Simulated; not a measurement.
InMe2Br (C₂H₆BrIn), relaxed as a singlet with RKS r2SCAN-D4/def2-SVP, starting from the GFN2-xTB geometry. Force threshold 0.02 eV/Å.

In the def2 sets In takes a core potential; there is no spin–orbit coupling.

Start:

| atom | x (Å) | y (Å) | z (Å) |
| --- | --- | --- | --- |
| In1 | 0.045 | -0.322 | -0.653 |
| C2 | -0.828 | -1.460 | 1.055 |
| H3 | -1.716 | -0.925 | 1.387 |
| H4 | -0.092 | -1.458 | 1.856 |
| H5 | -1.086 | -2.479 | 0.782 |
| C6 | 0.788 | 1.769 | -0.428 |
| H7 | 1.117 | 2.196 | -1.372 |
| H8 | 1.612 | 1.751 | 0.283 |
| H9 | -0.027 | 2.358 | -0.012 |
| Br10 | 0.187 | -1.430 | -2.897 |

| step | energy (eV) | largest force component (eV/Å) | SCF passes |
| --- | --- | --- | --- |
| 1 | -77383.6257 | 1.034 | 17 |
| 2 | -77383.7219 | 0.151 | 17 |
| 3 | -77383.7361 | 0.121 | 19 |
| 4 | -77383.7370 | 0.065 | 19 |
| 5 | -77383.7379 | 0.013 | 20 |

Force components are those of the run's own axes.

End:

```xyz
10

In    0.026   -0.201   -0.408
C    -0.850   -1.516    1.057
H    -1.800   -1.093    1.416
H    -0.172   -1.632    1.916
H    -1.036   -2.496    0.597
C     0.811    1.806   -0.469
H     1.090    2.053   -1.502
H     1.700    1.876    0.177
H     0.056    2.520   -0.107
Br    0.174   -1.318   -2.679
```

By distances, no bond broke or formed. The bond that changes most is In1–C6, from 2.23 to 2.16 Å (atoms count from 1).

No frequencies were taken in this run, so the end may be a saddle point.

Run time 8 s (4 threads of Arm Neoverse V2 on a shared host).
